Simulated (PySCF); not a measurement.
Input for PySCF:
```python
from pyscf import gto, scf, dft, solvent

mol = gto.M(
    atom='''
C     1.81431391   -0.10925341    0.20764020
Si    0.09143229   -0.00821869    0.00681440
C    -1.75094945    0.10999519   -0.19425732
H     2.27419642   -0.88275580    0.81056288
H     2.48744267    0.58498929   -0.28045650
H    -2.06114927    1.15093978   -0.35085168
H    -2.09419554   -0.47987323   -1.05489504
H    -2.26653306   -0.26268902    0.69994142
''',
    basis='6-31g*',
    charge=1,
    verbose=4,
)

mf = dft.RKS(mol)
mf.xc = 'b3lyp'
mf = mf.PCM()
mf.with_solvent.method = 'IEF-PCM'
mf.with_solvent.eps = 2.3741
mf.kernel()
```

Problem. What does this run give for the HOMO-LUMO gap, nuclear repulsion energy, total energy, number of basis functions, Mulliken (on the basis functions themselves) charges in atom order, HOMO energy?

Solution. 
| Property | Result |
|---|---|
| HOMO-LUMO gap | 3.60 eV |
| nuclear repulsion energy | 89.9624 Eh |
| total energy | -368.3887 Eh |
| number of basis functions | 56 |
| Mulliken (on the basis functions themselves) charges in atom order | C1 -0.51, Si2 0.78, C3 -0.70, H4 0.28, H5 0.28, H6 0.29, H7 0.29, H8 0.29 |
| HOMO energy | -9.46 eV |

Problem. Roughly what does it cost on one core?

Solution. around 17 core-seconds (rough).
